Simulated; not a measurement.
Nudged elastic band run: ClH5SSn

Input:

```yaml
crystal:
  periodic: [false, false, false]
  atoms:
    - { symbol: Sn, position_ang: [-0.165528, 0.490594, -0.224214] }
    - { symbol: H, position_ang: [-0.282439, 0.612642, 1.46541] }
    - { symbol: H, position_ang: [1.414587, 0.236019, -0.788164] }
    - { symbol: H, position_ang: [-0.924323, 1.795873, -1.011663] }
    - { symbol: Cl, position_ang: [-1.429242, -1.42202, -0.847362] }
    - { symbol: S, position_ang: [1.47673, -2.926477, 1.616799] }
    - { symbol: H, position_ang: [0.511507, -3.218829, 0.74243] }
    - { symbol: H, position_ang: [0.648506, -2.881301, 2.662765] }
basis:
  gaussian: { orbitals: def2-SVP }
hamiltonian:
  xc: hf
neb:
  order_check: false
  images: 5
  f_tol: 0.05
  max_iterations: 60
  final_atoms:
    - { symbol: Sn, position_ang: [-0.30735836, -0.47293784, -0.79572502] }
    - { symbol: H, position_ang: [1.4227761, -0.34345279, 4.00825451] }
    - { symbol: H, position_ang: [1.29093694, 0.08494512, -0.91148547] }
    - { symbol: H, position_ang: [-1.46813628, 0.67955278, -0.35328659] }
    - { symbol: Cl, position_ang: [-0.87382536, -1.24018615, -2.95376201] }
    - { symbol: S, position_ang: [-0.47576873, -2.30351689, 0.7689872] }
    - { symbol: H, position_ang: [0.60924605, -2.9548532, 0.33941397] }
    - { symbol: H, position_ang: [1.05192764, -0.76305003, 3.5136044] }
  initial_path:
    images:
      - { positions_ang: [[-0.165528, 0.490594, -0.224214], [-0.282439, 0.612642, 1.46541], [1.414587, 0.236019, -0.788164], [-0.924323, 1.795873, -1.011663], [-1.429242, -1.42202, -0.847362], [1.47673, -2.926477, 1.616799], [0.511507, -3.218829, 0.74243], [0.648506, -2.881301, 2.662765]] }
      - { positions_ang: [[-0.11329814, 0.32815234, -0.14618522], [-0.2031869, 0.39978949, 1.67672705], [1.49018645, 0.17095673, -0.70572129], [-0.89754426, 1.66927269, -0.86252965], [-1.31750348, -1.6053483, -0.84458439], [1.33087375, -2.74493876, 1.36411528], [0.40237735, -3.28806174, 0.65745505], [0.55789324, -2.24332146, 2.47672417]] }
      - { positions_ang: [[-0.06106828, 0.16571067, -0.06815643], [-0.1239348, 0.18693698, 1.8880441], [1.56578589, 0.10589447, -0.62327858], [-0.87076552, 1.54267239, -0.7133963], [-1.20576495, -1.7886766, -0.84180678], [1.18501749, -2.56340052, 1.11143157], [0.29324769, -3.35729447, 0.5724801], [0.46728048, -1.60534192, 2.29068333]] }
      - { positions_ang: [[-0.00883842, 0.00326901, 0.00987235], [-0.0446827, -0.02591552, 2.09936115], [1.64138534, 0.0408322, -0.54083587], [-0.84398678, 1.41607208, -0.56426295], [-1.09402643, -1.9720049, -0.83902917], [1.03916124, -2.38186228, 0.85874785], [0.18411804, -3.42652721, 0.48750515], [0.37666772, -0.96736238, 2.1046425]] }
      - { positions_ang: [[-0.10834507, -0.15546661, -0.25866011], [0.44447024, -0.13176128, 2.73565894], [1.5245692, 0.05553651, -0.66438574], [-1.05203662, 1.17056565, -0.4939375], [-1.02062607, -1.72806532, -1.54394012], [0.53418458, -2.35574715, 0.82882763], [0.32582738, -3.26930254, 0.43814142], [0.60175436, -0.89925826, 2.57429647]] }
      - { positions_ang: [[-0.20785171, -0.31420222, -0.52719256], [0.93362317, -0.23760703, 3.37195673], [1.40775307, 0.07024081, -0.7879356], [-1.26008645, 0.92505921, -0.42361205], [-0.94722572, -1.48412573, -2.24885106], [0.02920793, -2.32963202, 0.79890742], [0.46753671, -3.11207787, 0.3887777], [0.826841, -0.83115414, 3.04395043]] }
      - { positions_ang: [[-0.30735836, -0.47293784, -0.79572502], [1.4227761, -0.34345279, 4.00825451], [1.29093694, 0.08494512, -0.91148547], [-1.46813628, 0.67955278, -0.35328659], [-0.87382536, -1.24018615, -2.95376201], [-0.47576873, -2.30351689, 0.7689872], [0.60924605, -2.9548532, 0.33941397], [1.05192764, -0.76305003, 3.5136044]] }
```

Command:

```bash
$ dft run input.yaml --threads 1 --pin off --max-ram 2048MiB --backend cpu --events-out ev --progress --plain --runs-dir out
```

Output, in part (warnings, iteration lines, the closing report on the highest movable image, with atoms numbered from 0):

```
NEB end point (image 0): max|allowed force component| = 1.102e-2 eV/Å (the criterion of neb.relax_end_points is 1.000e-2)
NEB end point (image 6): max|allowed force component| = 6.516e-3 eV/Å (the criterion of neb.relax_end_points is 1.000e-2)
NEB iter   1: max|band force component| = 2.109e1 eV/Å  barrier→ = 5.6487 eV  barrier← = 5.7428 eV  Δτ_max = 0.2000 Å  (217 SCF iters)
NEB iter   2: max|band force component| = 5.893e0 eV/Å  barrier→ = 3.6351 eV  barrier← = 3.7293 eV  Δτ_max = 0.2000 Å  (157 SCF iters)
NEB iter   3: max|band force component| = 3.164e0 eV/Å  barrier→ = 2.9131 eV  barrier← = 3.0073 eV  Δτ_max = 0.2000 Å  (145 SCF iters)
NEB iter   4: max|band force component| = 2.779e0 eV/Å  barrier→ = 2.0992 eV  barrier← = 2.1934 eV  Δτ_max = 0.2000 Å  (145 SCF iters)
NEB iter   5: max|band force component| = 1.277e0 eV/Å  barrier→ = 1.7210 eV  barrier← = 1.8151 eV  Δτ_max = 0.1967 Å  (136 SCF iters)
NEB iter   6: max|band force component| = 1.134e0 eV/Å  barrier→ = 1.9239 eV  barrier← = 2.0180 eV  Δτ_max = 0.1952 Å  (132 SCF iters)
NEB iter   7: max|band force component| = 8.920e-1 eV/Å  barrier→ = 1.8986 eV  barrier← = 1.9927 eV  Δτ_max = 0.1974 Å  (128 SCF iters)
NEB iter   8: max|band force component| = 1.189e0 eV/Å  barrier→ = 1.7365 eV  barrier← = 1.8306 eV  Δτ_max = 0.1001 Å  (126 SCF iters)
NEB iter   9: max|band force component| = 6.564e-1 eV/Å  barrier→ = 1.5603 eV  barrier← = 1.6544 eV  Δτ_max = 0.1002 Å  (126 SCF iters)
NEB iter  10: max|band force component| = 1.116e0 eV/Å  barrier→ = 1.4286 eV  barrier← = 1.5227 eV  CI = image 2  Δτ_max = 0.1009 Å  (128 SCF iters)
NEB iter  11: max|band force component| = 9.981e-1 eV/Å  barrier→ = 1.5985 eV  barrier← = 1.6926 eV  CI = image 2  Δτ_max = 0.2000 Å  (126 SCF iters)
NEB iter  12: max|band force component| = 1.613e0 eV/Å  barrier→ = 2.2584 eV  barrier← = 2.3525 eV  CI = image 2  Δτ_max = 0.2000 Å  (155 SCF iters)
NEB iter  13: max|band force component| = 1.483e0 eV/Å  barrier→ = 2.4065 eV  barrier← = 2.5006 eV  CI = image 2  Δτ_max = 0.2000 Å  (155 SCF iters)
NEB iter  14: max|band force component| = 1.220e0 eV/Å  barrier→ = 2.6200 eV  barrier← = 2.7141 eV  CI = image 2  Δτ_max = 0.1986 Å  (156 SCF iters)
NEB iter  15: max|band force component| = 1.030e0 eV/Å  barrier→ = 2.9185 eV  barrier← = 3.0126 eV  CI = image 2  Δτ_max = 0.1887 Å  (155 SCF iters)
NEB iter  16: max|band force component| = 8.262e-1 eV/Å  barrier→ = 2.7766 eV  barrier← = 2.8707 eV  CI = image 2  Δτ_max = 0.1374 Å  (143 SCF iters)
NEB iter  17: max|band force component| = 4.258e-1 eV/Å  barrier→ = 2.6880 eV  barrier← = 2.7821 eV  CI = image 2  Δτ_max = 0.1610 Å  (134 SCF iters)
NEB iter  18: max|band force component| = 3.140e-1 eV/Å  barrier→ = 2.6795 eV  barrier← = 2.7736 eV  CI = image 2  Δτ_max = 0.0949 Å  (142 SCF iters)
NEB iter  19: max|band force component| = 1.416e-1 eV/Å  barrier→ = 2.6545 eV  barrier← = 2.7487 eV  CI = image 2  Δτ_max = 0.0704 Å  (134 SCF iters)
NEB iter  20: max|band force component| = 1.150e-1 eV/Å  barrier→ = 2.6475 eV  barrier← = 2.7416 eV  CI = image 2  Δτ_max = 0.0617 Å  (133 SCF iters)
NEB iter  21: max|band force component| = 1.701e-1 eV/Å  barrier→ = 2.6411 eV  barrier← = 2.7352 eV  CI = image 2  Δτ_max = 0.0311 Å  (132 SCF iters)
NEB iter  22: max|band force component| = 1.397e-1 eV/Å  barrier→ = 2.6376 eV  barrier← = 2.7317 eV  CI = image 2  Δτ_max = 0.0622 Å  (136 SCF iters)
NEB iter  23: max|band force component| = 1.122e-1 eV/Å  barrier→ = 2.6307 eV  barrier← = 2.7249 eV  CI = image 2  Δτ_max = 0.0550 Å  (141 SCF iters)
NEB iter  24: max|band force component| = 6.767e-2 eV/Å  barrier→ = 2.6253 eV  barrier← = 2.7194 eV  CI = image 2  Δτ_max = 0.0389 Å  (132 SCF iters)
NEB iter  25: max|band force component| = 4.424e-2 eV/Å  barrier→ = 2.6229 eV  barrier← = 2.7171 eV  CI = image 2  Δτ_max = 0.0556 Å  (133 SCF iters)
NEB iter  26: max|band force component| = 1.266e-1 eV/Å  barrier→ = 2.6227 eV  barrier← = 2.7168 eV  CI = image 2  Δτ_max = 0.0278 Å  (28 SCF iters)
NEB iter  27: max|band force component| = 8.906e-2 eV/Å  barrier→ = 2.6211 eV  barrier← = 2.7152 eV  CI = image 2  Δτ_max = 0.0278 Å  (132 SCF iters)
NEB iter  28: max|band force component| = 4.002e-2 eV/Å  barrier→ = 2.6213 eV  barrier← = 2.7154 eV  CI = image 2  Δτ_max = 0.0000 Å  (292 SCF iters)
Total energy: -29196.21337147 eV, -1072.9410514973 hartree
Atom 0 at     0.094819    -0.270491    -0.141689 Å, force     0.013302     0.024609    -0.001408 eV/Å
Atom 1 at     0.705902     0.023732     1.742043 Å, force    -0.021245    -0.023613    -0.019747 eV/Å
Atom 2 at     1.490163     0.469233    -0.742880 Å, force     0.001318     0.004434     0.006424 eV/Å
Atom 3 at    -1.393358     0.437099     0.243968 Å, force     0.006776     0.004509     0.019980 eV/Å
Atom 4 at    -0.606250    -1.499519    -2.089342 Å, force    -0.006815    -0.019433    -0.019626 eV/Å
Atom 5 at     0.706450    -2.533337     1.186224 Å, force     0.011954     0.026506     0.016437 eV/Å
Atom 6 at    -0.542602    -2.817449     1.572054 Å, force    -0.001417     0.011384     0.006515 eV/Å
Atom 7 at     0.794673    -1.122767     1.845623 Å, force    -0.003873    -0.028396    -0.008575 eV/Å
Dipole moment:    -0.012735     0.231872     0.553340 e Å
```

It converged. The band force fell under the threshold earlier too, but the program's further tests of the path sent the band on. Beside the main top the profile has a ripple of under 15 meV (maxima at images 2, 5), which may be a very shallow well or noise. Neighbouring images differ by up to 2.7 eV, so the band resolves the path poorly. A vibrational analysis at the climbing image gives one clearly imaginary mode, 1881i cm⁻¹: a first-order saddle point. The orbitals stay closed-shell, which can raise the energy where a bond breaks towards radicals; this wasn't checked here.

Final band (atoms are numbered from 1 in the order of the input):

| image | path coordinate (Å) | energy (kJ/mol) | Sn1–H2 (Å) | S6–H8 (Å) | Sn1–S6 (Å) |
| --- | --- | --- | --- | --- | --- |
| 0 | 0.00 | 0.0 | 1.70 | 1.33 | 4.21 |
| 1 | 2.17 | 16.4 | 1.70 | 1.33 | 4.07 |
| 2 | 4.35 | 252.9 | 2.00 | 1.56 | 2.69 |
| 3 | 6.23 | -5.2 | 3.41 | 3.09 | 2.42 |
| 4 | 8.11 | -8.8 | 4.70 | 3.59 | 2.41 |
| 5 | 9.99 | -8.3 | 4.70 | 3.53 | 2.41 |
| 6 | 11.88 | -9.1 | 5.11 | 3.50 | 2.41 |

Run time: 3.8 min on 1 thread of Arm Neoverse V2 (shared host), peak memory 0.18 GiB.
